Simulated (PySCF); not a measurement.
C3H10AlNO (SMILES C[N](C)[Al]([CH3])[OH]), singlet, geometry from GFN2-xTB (such geometries of metal compounds can be far from the true shape).

Here is a job for PySCF.
```python
from pyscf import gto, scf, dft, solvent

mol = gto.M(
    atom='''
Al   -0.40220870   -0.07285684   -0.66861242
C    -0.67134537   -1.94115625   -1.30853071
H     0.27155226   -2.45511368   -1.49834790
H    -1.23868495   -1.93640319   -2.24027232
H    -1.22035793   -2.55117860   -0.59041046
O    -1.00349172    1.19618922   -1.52236007
H    -1.32558751    1.96442314   -1.97033990
N     0.51025538    0.23300884    0.86309821
C     1.06272941   -0.84340888    1.65702477
C     0.77948253    1.53218866    1.44294909
H     2.15278426   -0.75215848    1.74923235
H     0.63978434   -0.84958138    2.67000445
H     0.83264003   -1.79473628    1.17828927
H     0.34521195    1.61770235    2.44771641
H     1.85882876    1.71516497    1.52656889
H     0.34348868    2.30270337    0.80805487
''',
    basis='6-31g',
    verbose=4,
)

mf = dft.RKS(mol)
mf.xc = 'pbe0'
mf = mf.PCM()
mf.with_solvent.method = 'IEF-PCM'
mf.with_solvent.eps = 19.264
mf.kernel()
```

Problem. Predict the HOMO energy from PBE0/6-31G, IEF-PCM(2-propanol) (PySCF).

Solution. -5.71 eV

Problem. Predict the Mulliken (on the basis functions themselves) charges in atom order from PBE0/6-31G, IEF-PCM(2-propanol).

Solution. Al1 1.35, C2 -0.91, H3 0.19, H4 0.19, H5 0.19, O6 -1.00, H7 0.44, N8 -0.84, C9 -0.30, C10 -0.30, H11 0.16, H12 0.16, H13 0.17, H14 0.16, H15 0.16, H16 0.18

Problem. Give the HOMO-LUMO gap at the level PBE0/6-31G, IEF-PCM(2-propanol).

Solution. 6.48 eV

Problem. What nuclear repulsion energy does PBE0/6-31G, IEF-PCM(2-propanol) give?

Solution. 298.0122 Eh

Problem. Estimate the number of basis functions that PBE0/6-31G, IEF-PCM(2-propanol) returns for this input.

Solution. 78

Problem. Estimate the total energy that PBE0/6-31G, IEF-PCM(2-propanol) returns for this input.

Solution. -492.3161 Eh
